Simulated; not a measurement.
Calculated with an electronic-structure code (gas phase, PBE0-D4/def2-TZVP geometries, no zero-point term in ΔE). CCSD(T)/CBS is the MP2 limit (def2-TZVPP, def2-QZVPP) plus CCSD(T) − MP2 in def2-TZVPP, frozen cores. DFT in def2-TZVPP. One conformer a species, not always the lowest.

Reaction (redistribution): `OB[SiH2][AlH2]` + `BCN[SiH3]` → `BC[SiH2]BO` + `[AlH2][NH][SiH3]`

Is it downhill or uphill in electronic energy at CCSD(T)/CBS, and by how much? (An estimate is asked.)

The calculation gave: Downhill: ΔE = -199.4 kJ/mol.

What do these levels give: PBE-D4, PBE0-D4, B2PLYP, r2SCAN, SCS-MP2/def2-TZVPP, CCSD(T)/def2-TZVPP? (An estimate is asked.)

The calculation gave: PBE-D4 -178.3, PBE0-D4 -181.7, B2PLYP -196.7, r2SCAN -195.4, SCS-MP2/def2-TZVPP -205.7, CCSD(T)/def2-TZVPP -198.2 kJ/mol.

Largest T1 diagnostic among the species: 0.015.

In def2-TZVPP, CCSD(T) changes the Hartree–Fock value by −12.7 kJ/mol (the triples alone add −2.5 kJ/mol) and MP2 changes it by −26.8 kJ/mol. The D4 term adds −3.8 kJ/mol with B3LYP and −1.9 kJ/mol with PBE0; it sums over pairs of atoms, weighted by their polarisabilities, and B3LYP, whose exchange is more repulsive, gets the larger term.

B3LYP here is the variant with VWN-RPA as its local correlation; programs differ in this.

Wall times of runs on species here (9 to 13 atoms): PBE-D4/def2-TZVPP single point (4 runs), 1.4 to 2.7 s each on 2 to 4 threads; PBE0-D4/def2-TZVP vibrational analysis (3 runs), 63 s to 1.8 min each on 2 threads. They ran on various AMD EPYC, Arm Neoverse and Intel Xeon processors. The hosts were shared, and the program was a development build.
